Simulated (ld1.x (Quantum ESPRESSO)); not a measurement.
Pseudopotential generation for europium (Eu): TM, PBEsol, scalar-relativistic.

ld1.x (Quantum ESPRESSO) 7.5 input, shortened:

```
&input
   title='Eu', zed=63., rel=1, dft='PBESOL', iswitch=3,
   config='[Xe] 4f6 5d1 6s2 6p0'
 /
 &inputp
   pseudotype=2, tm=.true., lloc=0,
   nlcc=.true., new_core_ps=.true., rcore=0.35
 /
4
5P  2  1   6.00   0.00  1.65  1.65  0.0
5D  3  2   1.00   0.00  3.40  3.40  0.0
4F  4  3   6.00   0.00  0.65  0.65  0.0
5S  1  0   2.00   0.00  1.40  1.40  0.0
 &test
   configts(1)='4f6 5s2 5p6 5d1 6s2 6p0'
 /
```

Occupied shells without a wave of their own: 6s. They enter only through the test configuration that unscreens the potential, and ld1.x also counts them in the model core charge.

All-electron outer shells of the reference configuration (PBEsol, scalar-relativistic, ld1.x):

```
shell  level (eV)  outermost node (bohr)  outermost maximum (bohr)
   4p     -265.04                   0.30                      0.55
   4d     -141.46                   0.27                      0.57
   5s      -48.25                   0.67                      1.21
   5p      -26.64                   0.72                      1.38
   4f       -8.40                      –                      0.59
   6s       -4.08                   1.63                      3.43
   5d       -2.66                   0.81                      1.98
   6p       -1.32                   1.96                      4.57
```

**Question.** Does the generator finish with these settings?

**Answer.** No. ld1.x (Quantum ESPRESSO) 7.5 stopped with "run_pseudo: Errors in PS-KS equation": the pseudo-atom solver did not find the valence states with the expected number of nodes, which is the usual sign of a ghost state.

Timing: the run behind this lasted 0.58 s of wall time on one thread (processor not recorded).
